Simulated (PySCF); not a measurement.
A PySCF script (with the pyscf-properties extension) for the NMR shieldings of `CC1(C)C[Si@H](C[SiH3])[Se]1`, C5H14SeSi2, on a GFN2-xTB geometry:

```python
import basis_set_exchange as bse
import numpy as np
from pyscf import gto, dft
from pyscf.prop import nmr

atoms = """
C    -1.623546    1.098571    1.212842
C    -1.444568    0.212916   -0.003903
C    -2.777603   -0.264760   -0.547897
C    -0.468773   -0.953407    0.234127
Si    0.697931   -0.701834   -1.246222
C     2.548936   -0.507204   -0.883774
Si    3.007762    0.564111    0.624383
Se   -0.478528    1.255088   -1.485777
H    -0.662085    1.478372    1.554719
H    -2.265039    1.945916    0.975771
H    -2.082430    0.529351    2.021778
H    -3.404793    0.581641   -0.823034
H    -2.629541   -0.885473   -1.430040
H    -3.299040   -0.851963    0.208481
H     0.043725   -0.834923    1.187927
H    -0.993133   -1.906964    0.265463
H     0.427257   -1.620350   -2.362973
H     3.014040   -0.081843   -1.771655
H     2.974719   -1.501759   -0.764847
H     2.544817   -0.110002    1.842738
H     2.393229    1.885155    0.516280
H     4.466257    0.688746    0.674763
"""
names = dict.fromkeys(["C", "Si", "Se", "H"], "pcSseg-1")
basis = {el: gto.basis.parse(bse.get_basis(n, elements=[el], fmt="nwchem")) for el, n in names.items()}
mol = gto.M(atom=atoms, basis=basis, charge=0, verbose=0)
mf = dft.RKS(mol, xc="PBE0")
mf.grids.level = 2
mf.grids.alignment = dft.numint.BLKSIZE   # the property module wants whole blocks of grid points
mf.conv_tol = 1e-9
mf.kernel()

calc = nmr.RKS(mf)   # GIAO
C = mf.mo_coeff
Co = C[:, mf.mo_occ > 0]
resp = mf.gen_response(singlet=True, hermi=2)
def vind(x):   # induced exchange potential for any number of trial vectors
    d = np.einsum("pi,xij,qj->xpq", C, 2 * x.reshape(-1, C.shape[1], Co.shape[1]), Co, optimize=True)
    return np.einsum("xpq,pi,qj->xij", resp(d - d.transpose(0, 2, 1)), C, Co, optimize=True).ravel()
mo1, _ = nmr.rhf.solve_mo1(calc, with_cphf=vind)
sigma = calc.kernel(mo1)
for i, s in enumerate(sigma):   # ppm
    w = np.linalg.eigvalsh((s + s.T) / 2)
    print("%2d %-2s iso %8.1f  s11 %8.1f  s22 %8.1f  s33 %8.1f" % (i, mol.atom_pure_symbol(i), w.mean(), *w))
```

Task: What are the results?

Result: 
```
 0 C  iso    145.1  s11    126.1  s22    130.2  s33    178.9
 1 C  iso    127.8  s11    107.0  s22    115.3  s33    161.1
 2 C  iso    145.2  s11    122.4  s22    135.7  s33    177.6
 3 C  iso    154.1  s11    123.9  s22    142.0  s33    196.5
 4 Si iso    372.2  s11    297.2  s22    350.4  s33    468.9
 5 C  iso    191.1  s11    183.0  s22    189.6  s33    200.7
 6 Si iso    428.5  s11    408.9  s22    413.6  s33    462.9
 7 Se iso   1621.6  s11    981.0  s22   1377.7  s33   2506.0
 8 H  iso     29.4  s11     25.1  s22     29.6  s33     33.5
 9 H  iso     30.1  s11     26.7  s22     27.4  s33     36.1
10 H  iso     30.4  s11     26.3  s22     27.6  s33     37.1
11 H  iso     29.9  s11     26.2  s22     27.7  s33     35.8
12 H  iso     29.3  s11     25.3  s22     28.4  s33     34.1
13 H  iso     30.4  s11     26.3  s22     27.4  s33     37.4
14 H  iso     29.5  s11     26.0  s22     29.0  s33     33.6
15 H  iso     30.0  s11     25.6  s22     28.1  s33     36.1
16 H  iso     25.8  s11     20.7  s22     25.2  s33     31.4
17 H  iso     31.6  s11     26.6  s22     29.0  s33     39.2
18 H  iso     31.7  s11     26.1  s22     28.8  s33     40.2
19 H  iso     27.7  s11     23.9  s22     26.8  s33     32.3
20 H  iso     27.1  s11     22.8  s22     27.8  s33     30.8
21 H  iso     27.7  s11     23.8  s22     25.2  s33     34.0
```

These numbers come from an equivalent density-fitted implementation of the same equations, which agrees with the script to about 0.01 ppm for H and up to a few tenths of a ppm for heavy atoms, so last digits may differ.

Relativistic effects, spin–orbit coupling among them, are left out; they matter for Se and for the light atoms bonded to it.

Size and cost of the density-fitted run: 244 basis functions, 120 s wall time on 1 thread of an Arm Neoverse N1, shared host; peak memory 1.2 GiB.
